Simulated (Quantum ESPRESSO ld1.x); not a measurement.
Values are calculated unless marked as measured or tabulated.
All-electron atom: Np II in [Hg] 5f4 6p5.5 6d1 7s1.5 (fractional occupations, a model configuration).

Level of theory: Dirac Kohn-Sham, OLYP, spin-unpolarised, spherical densities, point nucleus; open shells are shared between the two j in proportion to 2j + 1 (ld1.x of Quantum ESPRESSO 7.5).

Energy parts (eV):
| part | energy |
|---|---|
| total | -786083 |
| kinetic | 970686 |
| electron-nucleus | -2035226 |
| Hartree | 291998 |
| exchange-correlation | -13542 |

Orbitals (lengths in bohr, moments of r in powers of bohr):
| orbital | occ. | eigenvalue (eV) | <1/r> |
|---|---|---|---|
| 1s1/2 | 2 | -118937.202 | 125.5 |
| 2s1/2 | 2 | -22320.260 | 31.79 |
| 2p1/2 | 2 | -21524.376 | 31.65 |
| 2p3/2 | 4 | -17483.293 | 23.07 |
| 3s1/2 | 2 | -5663.007 | 11.54 |
| 3p1/2 | 2 | -5302.793 | 11.43 |
| 3p3/2 | 4 | -4368.646 | 9.159 |
| 3d3/2 | 4 | -3804.015 | 9.065 |
| 3d5/2 | 6 | -3615.542 | 8.613 |
| 4s1/2 | 2 | -1459.694 | 4.948 |
| 4p1/2 | 2 | -1297.192 | 4.832 |
| 4p3/2 | 4 | -1052.035 | 4.051 |
| 4d3/2 | 4 | -794.891 | 3.873 |
| 4d5/2 | 6 | -749.928 | 3.714 |
| 4f5/2 | 6 | -411.449 | 3.453 |
| 4f7/2 | 8 | -399.603 | 3.393 |
| 5s1/2 | 2 | -333.199 | 2.203 |
| 5p1/2 | 2 | -269.621 | 2.089 |
| 5p3/2 | 4 | -210.691 | 1.799 |
| 5d3/2 | 4 | -117.905 | 1.578 |
| 5d5/2 | 6 | -109.124 | 1.518 |
| 6s1/2 | 2 | -57.755 | 0.9327 |
| 6p1/2 | 1.83333 | -39.131 | 0.8281 |
| 6p3/2 | 3.66667 | -29.257 | 0.7078 |
| 5f5/2 | 1.71429 | -12.745 | 0.9929 |
| 5f7/2 | 2.28571 | -11.736 | 0.9669 |
| 7s1/2 | 1.5 | -9.674 | 0.3466 |
| 6d3/2 | 0.4 | -8.975 | 0.4726 |
| 6d5/2 | 0.6 | -8.272 | 0.4483 |
| 7p1/2 | 0 | -6.254 | 0.2741 |
| 7p3/2 | 0 | -5.299 | 0.2360 |
| 6f5/2 | 0 | -1.376 | 0.1211 |
| 6f7/2 | 0 | -1.371 | 0.1208 |

The highest occupied level is 6d5/2 at -8.272 eV. Summed over all electrons, <r^2> = 82.06 bohr^2, which gives a Langevin (diamagnetic) susceptibility term of -65 x 10^-6 cm^3/mol. The density falls to 0.001 e/bohr^3 at r = 4.87 bohr.

Timing: the calculation behind this took 1.4 s of wall time on one thread of Intel Xeon at 2.6 GHz. The host was shared with other jobs, which can slow a run.
